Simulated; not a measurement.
Reactions of CH₃FSn (`[CH3][Sn][F]`).

Program: an electronic-structure code. Geometries: PBE0-D4/def2-TZVP. ΔE: electronic, gas phase. CCSD(T)/CBS is the MP2 limit (def2-TZVPP, def2-QZVPP) plus CCSD(T) − MP2 in def2-TZVPP, frozen cores. This one scheme is used for every species, atoms too. Functionals use def2-TZVPP. No spin–orbit coupling; open shells (•) take unrestricted orbitals. Spin–orbit coupling would lower the free atoms: a little for C, F; strongly for Sn. Elements past krypton have def2 core potentials. For Br, Sb, Sn outer-core shells are correlated without core-valence functions, so the limit isn't a true one: a few kJ/mol of doubt a bond, and 10 to 20 or more in all where bonds break to atoms. Scalar relativity is left out up to krypton. One conformer a species, not always the lowest.

```tsv
reaction	B2PLYP (kJ/mol)	HF/CBS(def2) (kJ/mol)	ωB97M-V (kJ/mol)	LDA (SPW92) (kJ/mol)	CCSD(T)/CBS(def2) (kJ/mol)
`[CH3][Sn][F]` + `C[O][Sb]([F])[F]` → `C[O][Sn][CH3]` + `[F][Sb]([F])[F]`	17	25	19	9	17
`[CH3][Sn][F]` → C• + F• + 3 H• + Sn•	2012	1459	2028	2325	2048
`[CH3][Sn][F]` + `CNC` → `C[N](C)[Sn][F]` + CH₄	-98	-72	-90	-106	-98
`[CH3][Sn][F]` + H₂S → `[F][Sn][SH]` + CH₄	-143	-137	-138	-145	-138
`[CH3][Sn][F]` + HBr → `[CH3][Sn][Br]` + H–F	-45	-50	-45	-47	-53
`[CH3][Sn][F]` + H₂S → `[CH3][Sn][SH]` + H–F	2	13	2	-11	-6
`[CH3][Sn][F]` + H₂O → `[CH3][Sn][OH]` + H–F	39	52	41	34	37
`[CH3][Sn][F]` + HCl → `[CH3][Sn][Cl]` + H–F	-31	-35	-31	-33	-37
`[CH3][Sn][F]` + CH₃SH → `C[S][Sn][F]` + CH₄	-143	-128	-136	-150	-139
`[CH3][Sn][F]` + H–F → `[F][Sn][F]` + CH₄	-159	-160	-153	-147	-146
```

Largest T1 diagnostic: 0.017, for `C[N](C)[Sn][F]`.

Wall times of runs on species here (2 to 11 atoms): PBE0-D4/def2-TZVPP single point (20 runs), 0.15 to 5.5 s each on 2 to 4 threads; PBE0-D4/def2-TZVP vibrational analysis (20 runs), 0.8 s to 3.2 min each on 2 to 4 threads, plus one NVIDIA H100 GPU for one of the runs. They ran on various AMD EPYC, Arm Neoverse and Intel Xeon processors (where recorded). Some hosts and some GPUs were shared, so the times are rough. The program was a development build.
